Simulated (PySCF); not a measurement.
# From a computed spectrum to the compound

A species of 10 atoms with charge 1 has these harmonic modes (B3LYP, small Gaussian bases with core potentials, PySCF 2.14.0):

```json
{"cm⁻¹": "63", "km/mol": "1.3", "symmetry": "e'"}
{"cm⁻¹": "63", "km/mol": "1.3", "symmetry": "e'"}
{"cm⁻¹": "71", "km/mol": "7.6", "symmetry": "a2''"}
{"cm⁻¹": "178", "km/mol": "0.0", "symmetry": "e''"}
{"cm⁻¹": "178", "km/mol": "0.0", "symmetry": "e''"}
{"cm⁻¹": "182", "km/mol": "0.0", "symmetry": "a2'"}
{"cm⁻¹": "235", "km/mol": "73.6", "symmetry": "a2''"}
{"cm⁻¹": "261", "km/mol": "73.2", "symmetry": "e'"}
{"cm⁻¹": "261", "km/mol": "73.2", "symmetry": "e'"}
{"cm⁻¹": "436", "km/mol": "0.0", "symmetry": "a1'"}
{"cm⁻¹": "466", "km/mol": "49.2", "symmetry": "e'"}
{"cm⁻¹": "466", "km/mol": "49.2", "symmetry": "e'"}
{"cm⁻¹": "764", "km/mol": "0.0", "symmetry": "a2'"}
{"cm⁻¹": "764", "km/mol": "41.2", "symmetry": "e'"}
{"cm⁻¹": "764", "km/mol": "41.2", "symmetry": "e'"}
{"cm⁻¹": "798", "km/mol": "0.0", "symmetry": "e''"}
{"cm⁻¹": "798", "km/mol": "0.0", "symmetry": "e''"}
{"cm⁻¹": "799", "km/mol": "64.1", "symmetry": "a2''"}
{"cm⁻¹": "2125", "km/mol": "314.7", "symmetry": "e'"}
{"cm⁻¹": "2125", "km/mol": "314.7", "symmetry": "e'"}
{"cm⁻¹": "2130", "km/mol": "0.0", "symmetry": "a1'"}
{"cm⁻¹": "3419", "km/mol": "165.6", "symmetry": "e'"}
{"cm⁻¹": "3419", "km/mol": "165.6", "symmetry": "e'"}
{"cm⁻¹": "3420", "km/mol": "0.0", "symmetry": "a1'"}
```

Task: Which species is it, and in which structure?

Result: [Pb(CCH)3]+ (singlet):
```xyz
10

Pb    0.0000    0.0000    0.0000
C     2.0922    0.0000    0.0000
C     3.3093    0.0000    0.0000
H     4.3894    0.0001    0.0000
C    -1.0461    1.8119    0.0000
C    -1.6547    2.8659    0.0000
H    -2.1947    3.8013    0.0000
C    -1.0461   -1.8119    0.0000
C    -1.6546   -2.8659    0.0000
H    -2.1946   -3.8013    0.0000
```
Ideal gas at 298.15 K and 1 bar: S = 407.1 J/(mol K), Cp = 137.7 J/(mol K), H − H(0 K) = 28.1 kJ/mol (rigid rotor, harmonic modes, spin degeneracy alone). 
 Other answers can fit too; this one was computed.

The PySCF run behind this (10 atoms in its input) took 1.9 min (wall time) on 2 threads of Arm Neoverse N1. The host was shared, so the time is rough.
